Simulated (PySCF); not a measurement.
NICS in isomers of C6H9OP.

Probes without a nucleus sit at each ring's centroid and 1 Å off its mean plane on both sides; NICS is minus the shielding there, NICSzz its component along the normal. Level: GIAO PBE0/pcSseg-1 (PySCF, non-relativistic, gas phase) on the GFN2-xTB geometries, one conformer each. Atom numbers follow the mapped SMILES.

Question: Order these rings by mean NICS(1)zz, lowest (most negative) first (ppm).
A. ring C3–C4–P6 in `[CH2:1]=[CH:2][C:3]1=[C:4]([CH3:5])[P:6]1[CH2:7][OH:8]`
B. ring C6–C7–C8 in `[CH3:1][C:2]1=[CH:3][P@:4]1(=[O:5])[CH:6]1[CH2:7][CH2:8]1`
C. ring C3–C4–C5–P6–C7–C8 in `[CH3:1][O:2][CH:3]1[CH:4]=[CH:5][PH:6][CH:7]=[CH:8]1`
D. ring C4–C5–C6–C7–O8 in `[CH3:1][P:2]([CH3:3])[c:4]1[cH:5][cH:6][cH:7][o:8]1`
E. ring C2–C3–P4–C6–C7 in `[CH3:1][C:2]1=[CH:3][PH:4](=[O:5])[CH:6]=[C:7]1[CH3:8]`
F. ring P4–C6–C7 in `[CH:1]#[C:2][CH2:3][P@@:4]1(=[O:5])[CH2:6][C@H:7]1[CH3:8]`

Answer: D (-26.0), B (-24.8), A (-17.0), F (-10.3), C (-6.2), E (1.3).

| SMILES | ring | NICS(0) | NICS(1) | NICS(1)zz | HOMA | rms pucker (Å) | ring atoms with four or more neighbours |
| --- | --- | --- | --- | --- | --- | --- | --- |
| CP(C)c1ccco1 | 5-membered ring with O; formal bonds all aromatic | -11.5 | -10.3 | -26.0 | 0.49 | 0.01 | 0 |
| CC1=C[P@]1(=O)C1CC1 | 3-membered carbocycle; formal bonds all single | -44.9 | -9.2 | -24.8 | – | 0.00 | 3 |
| C=CC1=C(C)P1CO | 3-membered ring with P; formal bonds 1 double, 2 single | -27.4 | -8.3 | -17.0 | -1.13 | 0.00 | 0 |
| C#CC[P@@]1(=O)C[C@H]1C | 3-membered ring with P; formal bonds all single | -22.4 | -6.0 | -10.3 | – | 0.00 | 3 |
| COC1C=CPC=C1 | 6-membered ring with P; formal bonds 2 double, 4 single | -4.5 | -5.2 | -6.2 | – | 0.27 | 1 |
| CC1=C[PH](=O)C=C1C | 5-membered ring with P; formal bonds 2 double, 3 single | 0.6 | -2.7 | 1.3 | – | 0.01 | 1 |

NICS(0) gives another order. The isotropic NICS(1) gives the same order. HOMA uses Krygowski's 1993 parameters; it is left out where a ring has a four-coordinate atom, a triple bond, no multiple bond or a kind of bond without parameters. NICS(1) and NICS(1)zz are means over the two faces.

Run times: 6 timed runs behind this (PBE0/pcSseg-1 NMR shielding; inputs of 17 atoms) needed 22 s to 2.4 min of wall time each (median 61 s), on one thread of various Arm Neoverse and Intel Xeon processors (where recorded). Some hosts were shared, so the times are rough.
